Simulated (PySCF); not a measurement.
**Finite-field polarisability of Sn⁻ (tin, charge -1)**

[Kr] 4d10 5s2 5p3, high-spin 4S determinant. Calculation: PySCF 2.14, in aug-cc-pVTZ-PP with ECP28MDF (6s5p4d2f, 55 functions); a scalar-relativistic core potential. Frozen: 4s2 4p6 4d10. Energy changes in a uniform field (μhartree):

```json
{"axis": "x", "F (au)": "0.0011", "HF": "-96.684", "MP2": "-95.805", "CCSD": "-97.342", "CCSD(T)": "-98.098"}
{"axis": "x", "F (au)": "0.0022", "HF": "-387.549", "MP2": "-383.863", "CCSD": "-390.076", "CCSD(T)": "-393.090"}
```

Question: Derive α along x at CCSD(T) from the two fields.

Answer: With ΔE = −αF²/2 − γF⁴/24, α = −(16 ΔE(F) − ΔE(2F))/(6F²) = 162.0 bohr³.

Question: And the mean polarisability at each level?

Answer: HF 159.7, MP2 158.3, CCSD 160.8, CCSD(T) 162.0 bohr³.

The polarisability of an anion needs two sets of diffuse s and p functions; this basis lacks them, so these values show the method and not the converged property.
